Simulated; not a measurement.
Correlation energies from several functionals, in hartree. Species: Xe [Xe]; Rn3+ [Hg] 6p3; Mo [Kr] 4d5 5s1. Method: non-relativistic Kohn-Sham, r2SCAN, spin-polarised, spherical densities, point nucleus; meta-GGA in the generalised Kohn-Sham scheme; computed with a radial shooting solver on a logarithmic mesh with Libxc functionals. Every spin shell is full or empty, so the densities are truly spherical. Functionals are evaluated on that one density, not self-consistently.

functional,Xe,Rn3+,Mo
PW92,-5.1786,-8.8248,-3.8160
VWN5,-5.2005,-8.8607,-3.8336
PBE,-2.9187,-5.1975,-2.0834
PBEsol,-3.2967,-5.8132,-2.3706
LYP,-2.7451,-4.5510,-1.9999
P86,-3.3098,-5.8404,-2.3643
AM05,-4.8293,-8.3301,-3.5438
OP (B88),-2.6663,-4.4632,-1.9306
TPSS,-2.9207,-5.1931,-2.0800
revTPSS,-2.9562,-5.2341,-2.1075
SCAN,-2.9039,-5.2198,-2.0859
r2SCAN,-2.9218,-5.2384,-2.1029
B95,-3.5543,-6.4831,-2.5049

Cost: 3 timed runs behind this needed 0.2 to 0.31 s of wall time each, on one thread (processor not recorded).
